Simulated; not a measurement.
Spin states of 1,3,5-trisilacyclohexane, started from a rough parent molecule geometry. Each multiplicity (1, 3) was relaxed separately from this start (or a copy with other small noise):

```xyz
18

C     -0.7327     1.3076    -1.0156
Si     1.0701     1.4569    -0.3897
C      1.7796    -0.2896    -0.1714
Si     0.7739    -1.3882     0.9871
C     -1.0233    -1.4399     0.3297
Si    -1.8500     0.2781     0.1296
H     -0.7468     0.8892    -2.0318
H     -1.1781     2.3054    -1.1042
H      1.8936     2.2426    -1.3433
H      1.1015     2.1746     0.8924
H      1.8453    -0.7148    -1.1803
H      2.7739    -0.2680     0.1906
H      1.3294    -2.7877     1.0036
H      0.7755    -0.8181     2.3394
H     -1.6421    -2.0565     0.9800
H     -1.0447    -1.9648    -0.6575
H     -1.9483     0.9327     1.4867
H     -3.1769     0.1405    -0.4454
```

Charge 0. Energies are electronic, without zero-point terms. Runs at multiplicity 5 are not shown (unconverged, doubtful or too high), so this orders the listed states alone. The multiplicity alone is fixed; the spatial state is the one that the search reached.

Results with r2SCAN/def2-SVP (unrestricted):

| state | ΔE (kcal/mol) | <S²> | point group | bonding | Hessian |
|---|---|---|---|---|---|
| singlet | 0.0 | 0.00 | C3v | same bonds | minimum |
| triplet | 92.1 | 2.00 | Cs | complex of C3H11Si3 + H (closest contact H···H 2.5 Å), C1[SiH]C[SiH2]C[SiH2]1.[H] | minimum of the loosely bound pieces |

- singlet: Bond lengths (Å): C1–Si2 1.887, C1–Si6 1.887, C1–H7 1.106, C1–H8 1.105, Si2–C3 1.887, Si2–H9 1.498, Si2–H10 1.498, C3–Si4 1.887 (the first ones only); angles (°): Si2–C1–Si6 113.8, Si2–C1–H7 108.5, Si2–C1–H8 109.7, Si6–C1–H7 108.5, Si6–C1–H8 109.7, H7–C1–H8 106.4, C1–Si2–C3 109.4, C1–Si2–H9 110.5 (the first ones only).
- triplet: Bond lengths (Å): C1–Si2 1.888, C1–Si6 1.891, C1–H7 1.109, C1–H8 1.104, Si2–C3 1.887, Si2–H9 1.498, Si2–H10 1.497, C3–Si4 1.887 (the first ones only); angles (°): Si2–C1–Si6 113.6, Si2–C1–H7 108.4, Si2–C1–H8 109.8, Si6–C1–H7 108.5, Si6–C1–H8 109.9, H7–C1–H8 106.4, C1–Si2–C3 109.4, C1–Si2–H9 110.3 (the first ones only); closest contact between the pieces: H16···H18 2.52.

triplet: Which piece holds the spin is not read from the run.
triplet: Distances between the pieces and their soft modes are only loosely converged.
